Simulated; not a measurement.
# Four-centre ligand exchange

Start structure (SiNH3Cl4, singlet), relaxed at PBE0-D4/def2-TZVP:

```xyz
9
angstrom
Si -0.3979 -0.6762 -0.3950
Cl 1.4966 -1.0534 -1.1644
Cl -1.3475 -2.2886 -1.3378
Cl -0.8275 -1.2718 1.5502
Cl -1.5606 0.8087 -1.2709
H 0.9438 1.5403 -0.1579
N 0.5410 0.9192 0.5371
H -0.1291 1.4403 1.0943
H 1.2813 0.5814 1.1444
```

The step: SiCl₄ ([Cl][Si]([Cl])([Cl])[Cl]) + NH₃ → SiNH₂Cl₃ ([NH2][Si]([Cl])([Cl])[Cl]) + HCl; bonds formed: Cl2–H6; dative contacts that become bonds: Si1–N7; bonds broken: Si1–Cl2, H6–N7. Computed with an electronic-structure code (basis: def2-TZVPP and def2-QZVPP); correlated methods freeze the cores. Extrapolation: Hartree–Fock as exp(−7.88 √X), correlation as X^−2.97. Energies below are by CCSD(T) at an estimated basis limit (MP2 extrapolated from triple and quadruple zeta, plus CCSD(T) − MP2 in triple zeta).

Q: What are the electronic barrier and the energy of the step, from the start structure to the end structure? (An estimate is asked for; the value comes from the calculation.)

A: By the calculation: Barrier 22.11 kcal/mol; step energy 5.13 kcal/mol (uphill); reverse barrier, their difference, 16.98 kcal/mol. Barrier and step energy count from the start structure, the reverse barrier from the end structure.

The saddle point: One imaginary mode of 215i cm⁻¹.
```
   pair  start (Å)  saddle (Å)  end (Å)
 Si1–N7       2.07        1.83     1.71
 Cl2–H6       2.84        1.76     1.31
Si1–Cl2       2.08        2.87     4.12
  H6–N7       1.02        1.11     1.92
```

Zero-point energy (harmonic, PBE0-D4): ZPE is 29.67 kcal/mol at the start and 27.41 kcal/mol at the saddle, so the barrier goes from 22.11 to 19.85 kcal/mol.

T1 diagnostic: at most 0.010.

The step is the kind of exchange with an N–H group that builds nitride films in atomic layer and chemical vapour deposition.

Labels in which every atom is bracketed show which atoms are joined, not bond orders.

For scale, one of the runs: CCSD(T)/def2-TZVPP, 283 basis functions, launched by `dft run in.yaml --threads 8 --pin off --events-out ev --progress --plain --max-ram 19148MiB`. Time: 3.9 min of wall clock on 8 CPU threads of an Intel Xeon; the host was shared. Peak host memory: 7.5 GiB.
